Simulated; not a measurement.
All-electron atom: the neptunium ion Np18+ in [Xe] 4f14 5d7.

All-electron calculation, non-relativistic Kohn-Sham, PBE, spin-polarised, spherical densities, point nucleus; open shells are filled with parallel spins first (spin-orbit coupling, left out, can overturn this in heavy ions); relativity is left out, which matters for an element this heavy. Program: a radial shooting solver on a logarithmic mesh with Libxc functionals.

Energy parts (Ry):
total: -52467.3118
kinetic: 52458.1789
electron-nucleus: -122472.6989
Hartree: 18405.7630
exchange-correlation: -858.5548

Orbitals (lengths in bohr, moments of r in powers of bohr; <r^-3> diverges for s and p1/2):
| orbital | occ. | eigenvalue (Ry) | <r^-3> | <r> |
|---|---|---|---|---|
| 1s up | 1 | -7577.587 | - | 0.01626 |
| 1s down | 1 | -7577.586 | - | 0.01626 |
| 2s up | 1 | -1338.802 | - | 0.06802 |
| 2s down | 1 | -1338.738 | - | 0.06802 |
| 2p up | 3 | -1296.606 | 29100 | 0.05735 |
| 2p down | 3 | -1296.556 | 29100 | 0.05735 |
| 3s up | 1 | -357.9727 | - | 0.1692 |
| 3s down | 1 | -357.9440 | - | 0.1692 |
| 3p up | 3 | -337.3094 | 6606 | 0.1604 |
| 3p down | 3 | -337.2816 | 6607 | 0.1604 |
| 3d up | 5 | -298.7348 | 1204 | 0.1389 |
| 3d down | 5 | -298.6916 | 1203 | 0.1389 |
| 4s up | 1 | -109.7892 | - | 0.3596 |
| 4s down | 1 | -109.7470 | - | 0.3596 |
| 4p up | 3 | -100.2137 | 1722 | 0.3587 |
| 4p down | 3 | -100.1672 | 1722 | 0.3586 |
| 4d up | 5 | -82.36535 | 288.8 | 0.3541 |
| 4d down | 5 | -82.30784 | 288.8 | 0.3540 |
| 4f up | 7 | -57.63773 | 74.96 | 0.3391 |
| 4f down | 7 | -57.57733 | 75.02 | 0.3388 |
| 5s up | 1 | -42.70939 | - | 0.7175 |
| 5s down | 1 | -42.42634 | - | 0.7170 |
| 5p up | 3 | -38.82550 | 457.7 | 0.7396 |
| 5p down | 3 | -38.54036 | 459.0 | 0.7395 |
| 5d up | 5 | -31.89131 | 69.27 | 0.7909 |
| 5d down | 2 | -31.60781 | 69.31 | 0.7915 |

The highest occupied level is 5d down at -430.05 eV. Virial ratio -V/T = 2.00017. Spin moment in Bohr magnetons: 3. The spin density at the nucleus is -3.106 e/bohr^3 (1s -0.183, 2s -0.769, 3s -0.827, 4s 0.451, 5s -1.779). For comparison, the ionisation energy in NIST's Atomic Spectra Database is 438 eV (theoretical). In exact Kohn-Sham theory the highest level is minus the ionisation energy; the functional's error, spin-orbit coupling or QED terms that a run lacks, the filling of open shells and the uncertainty of a tabulated value can all part the two. The density falls to 0.001 e/bohr^3 at r = 1.85 bohr.

The run behind this took 0.24 s on one thread (processor not recorded).
